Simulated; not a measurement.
Reactions of `C[SiH2][SiH2]O`.

Program: an electronic-structure code. Geometries: PBE0-D4/def2-TZVP. ΔE: electronic, gas phase. CBS: MP2 limit from def2 TZ/QZ plus the TZ coupled-cluster correction, frozen cores. This one scheme is used for every species. Elements past krypton have def2 core potentials. For Br, Ge, In, Mg outer-core shells are correlated without core-valence functions, which leaves a few kJ/mol of doubt a bond. Scalar relativity is left out up to krypton. Each species was taken in one conformer, which may not be the lowest.

(1) Order these by ΔE at CCSD(T)/CBS, lowest first. (An estimate is asked.)
A. `C[SiH2][SiH2]O` + `C=N[SiH2]Br` → `C=N[SiH2][SiH2]O` + `C[SiH2]Br`
B. `C[SiH2][SiH2]O` + H–F → `C[SiH2]F` + `O[SiH3]`
C. `C[SiH2][SiH2]O` + `c1cc[nH]c1` → `Cn1cccc1` + `O[SiH2][SiH3]`
D. `C[SiH2][SiH2]O` + `O=CO[SiH3]` → `O=CO[SiH2][SiH2]O` + `C[SiH3]`
E. `C[SiH2][SiH2]O` + `CN[SiH2]O` → `CN([SiH2]O)[SiH2]O` + `C[SiH3]`
F. `C[SiH2][SiH2]O` + `[SiH3][NH][GeH3]` → `C[SiH2][GeH3]` + `O[SiH2]N[SiH3]`
G. `C[SiH2][SiH2]O` + `[F][Mg][SH]` → `C[S][Mg][F]` + `O[SiH2][SiH3]`
H. `C[SiH2][SiH2]O` + `[OH][In]([OH])[F]` → `C[SiH2][SiH](O)F` + `[OH][InH][OH]`

Largest T1 diagnostic: 0.017, for `[OH][In]([OH])[F]`.

## Answers

(1) B (-144.6 kJ/mol), H (-111.3 kJ/mol), F (-97.2 kJ/mol), E (-82.6 kJ/mol), D (-14.6 kJ/mol), A (-5.1 kJ/mol), C (+56.4 kJ/mol), G (+70.7 kJ/mol).

Wall-clock times of runs on species here (2 to 15 atoms): PBE0-D4/def2-TZVP relaxation (23 runs), 0.76 to 87 s each on 2 to 4 threads, plus one NVIDIA H100 GPU for 2 of the runs; PBE0-D4/def2-TZVP vibrational analysis (20 runs), 1.2 s to 4.6 min each on 2 to 4 threads. They ran on various AMD EPYC and Arm Neoverse processors (where recorded). Some hosts and some GPUs were shared with other jobs. The program was a development build.
